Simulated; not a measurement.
Program: an electronic-structure code.

Input file:

```yaml
crystal:
  periodic: [false, false, false]
  atoms:
    - { symbol: C, position_ang: [-1.5646, 0.2803, 0.2369] }
    - { symbol: Si, position_ang: [-0.0111, -0.4959, 0.6224] }
    - { symbol: C, position_ang: [1.6559, 0.9774, 0.1332] }
    - { symbol: C, position_ang: [1.6154, 0.0567, -0.7287] }
    - { symbol: C, position_ang: [1.0845, -0.9969, -1.3458] }
    - { symbol: H, position_ang: [-1.5406, 0.9596, -0.6762] }
    - { symbol: H, position_ang: [-2.3731, -0.4138, 0.0583] }
    - { symbol: H, position_ang: [-1.9004, 0.9887, 1.0391] }
    - { symbol: H, position_ang: [0.3837, -1.3823, 1.7764] }
    - { symbol: H, position_ang: [2.3362, 1.1356, 1.0323] }
    - { symbol: H, position_ang: [0.3796, -1.1665, -2.1272] }
magnetization:
  spin_polarized: true
basis:
  gaussian: { orbitals: STO-3G }
hamiltonian:
  xc: b3lyp
neb:
  order_check: false
  images: 7
  f_tol: 0.05
  max_iterations: 8
  final_atoms:
    - { symbol: C, position_ang: [-1.5646, 0.2803, 0.2369] }
    - { symbol: Si, position_ang: [-0.0111, -0.4959, 0.6224] }
    - { symbol: C, position_ang: [1.6559, 0.9774, 0.1332] }
    - { symbol: C, position_ang: [1.6154, 0.0567, -0.7287] }
    - { symbol: C, position_ang: [1.0845, -0.9969, -1.3458] }
    - { symbol: H, position_ang: [-1.5406, 0.9596, -0.6762] }
    - { symbol: H, position_ang: [-2.3731, -0.4138, 0.0583] }
    - { symbol: H, position_ang: [-1.9004, 0.9887, 1.0391] }
    - { symbol: H, position_ang: [0.3837, -1.3823, 1.7764] }
    - { symbol: H, position_ang: [2.3362, 1.1356, 1.0323] }
    - { symbol: H, position_ang: [0.3796, -1.1665, -2.1272] }
  initial_path: idpp
```

Launched with:

```bash
$ dft run input.yaml --threads 1 --pin off --max-ram 2048MiB --backend cpu --events-out ev --progress --plain --runs-dir out
```

**Question.** What happens when this is run?

**Answer.** The program refused the input.

```
Error: invalid value for `neb.final_atoms`: is identical to crystal.atoms — the two endpoints must differ for a path to exist
```

Timing: the B3LYP/STO-3G path search behind this (11 atoms in its input) lasted 0.02 s of wall time on one thread of Intel Xeon Platinum 8488C (Sapphire Rapids). The host was shared, and the program was a development build.
